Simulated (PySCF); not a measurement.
PySCF 2.14 calculation with coordinates at the GFN2-xTB level and NMR shieldings at PBE0/pcSseg-1/GIAO; no relativistic terms, fast rotation and ring inversion assumed for equivalent nuclei, no solvent model, a single conformation.

Shifts are taken against calculated references (same method and geometry level): TMS for ¹H (σ = 31.72 ppm), ¹³C (σ = 186.93 ppm). Shifts are as computed. Against solution values, carbons near 30 ppm lie about +3 ppm off and those near 130 ppm about +5 ppm. Of 1211 compounds with measured shifts, 218 miss one by over three times the rms of a fit or turn the order of signals round; such compounds aren't used in these exercises.

Q: Order these molecules by the shift of their most shielded carbon, lowest δ first.
A. C/C=C(\F)C(=O)OCC#N
B. CN(C)[SiH3]
C. C=Cc1cpco1
D. C[Si@H]1C=CC(C(F)(F)F)=C1
E. C/C=P\CC(C)=O

A: D (-7.0 ppm, methyl carbon bonded to Si), A (14.0 ppm, allylic methyl carbon), E (20.2 ppm, methyl carbon), B (42.7 ppm, methyl carbon bonded to N), C (121.8 ppm, terminal =CH2 carbon).

Q: Order these molecules by the shift of their most deshielded carbon-bound hydrogen, lowest δ first.
A. C/C=C(\F)C(=O)OCC#N
B. C/C=P\CC(C)=O
C. CCc1cc[n+]([O-])cc1
D. C[Si@H]1C=CC(C(F)(F)F)=C1
E. CN(C)[SiH3]

A: E (2.61 ppm, hydrogen on a methyl carbon bonded to N), A (6.81 ppm, hydrogen on a β carbon of a C=C–C=O unit), D (7.34 ppm, hydrogen on an alkene CH), C (8.24 ppm, hydrogen on an aromatic CH next to a ring nitrogen), B (9.24 ppm, hydrogen on a carbon double-bonded to a heavier main-group atom).

Q: How many ¹³C and ¹H signals does each give (equivalence by symmetry and fast rotation, but not about amide C–N or C=N bonds)? `C[Si@H]1C=CC(C(F)(F)F)=C1`, `C=Cc1cpco1`, `C/C=C(\F)C(=O)OCC#N`, `CCc1cc[n+]([O-])cc1`, `C/C=P\CC(C)=O`, `CN(C)[SiH3]`

A: C[Si@H]1C=CC(C(F)(F)F)=C1: 6 C, 5 H; C=Cc1cpco1: 5 C, 5 H; C/C=C(\F)C(=O)OCC#N: 6 C, 3 H; CCc1cc[n+]([O-])cc1: 5 C, 4 H; C/C=P\CC(C)=O: 5 C, 4 H; CN(C)[SiH3]: 1 C, 2 H.

Cost: 6 timed runs behind this (PBE0/pcSseg-1 NMR shielding; inputs of 12 to 18 atoms) took 7 to 94 s of wall time each (median 37 s), on one thread of various Arm Neoverse and Intel Xeon processors (where recorded). Some hosts were shared with other jobs.
